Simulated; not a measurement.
K V, configuration [Ne] 3s1.75 3p3 4s0.25 (fractional occupations, a model configuration). Method: non-relativistic Kohn-Sham, LDA (Slater exchange, Perdew-Zunger correlation), spin-polarised, spherical densities, point nucleus; open shells are filled with parallel spins first; computed with a radial shooting solver on a logarithmic mesh with Libxc functionals.

Radial electron density D(r) = 4 pi r^2 rho(r):

r (bohr),D(r) (e/bohr),spin D(r)
0.00837,2.897,0.00481
0.01081,4.406,0.00737
0.01397,6.524,0.0111
0.01804,9.333,0.0163
0.0233,12.77,0.0236
0.0301,16.51,0.0339
0.03889,19.87,0.0493
0.05023,21.88,0.0754
0.06489,21.72,0.124
0.08382,19.44,0.215
0.1083,16.62,0.372
0.1399,15.73,0.594
0.1792,17.96,0.803
0.2315,21.56,0.850
0.2991,22.22,0.573
0.3863,17.52,0.115
0.499,10.17,0.0690
0.6446,5.405,1.00
0.8327,4.734,2.52
1.076,4.944,3.23
1.389,3.506,2.41
1.795,1.494,1.09
2.318,0.4394,0.362
2.995,0.1397,0.133
3.869,0.03936,0.0392
4.997,0.005111,0.00511
6.455,0.0002151,0.000215

D(r) has 3 maxima, at r = 0.0562, 0.274, 1.00 bohr, and minima at 0.132, 0.769 bohr, inside which lie 2.16, 10.46 electrons.

Time and hardware: the calculation behind this took 0.15 s (wall time) on one thread of Arm Neoverse N1. The host was shared with other jobs, which can slow a run.
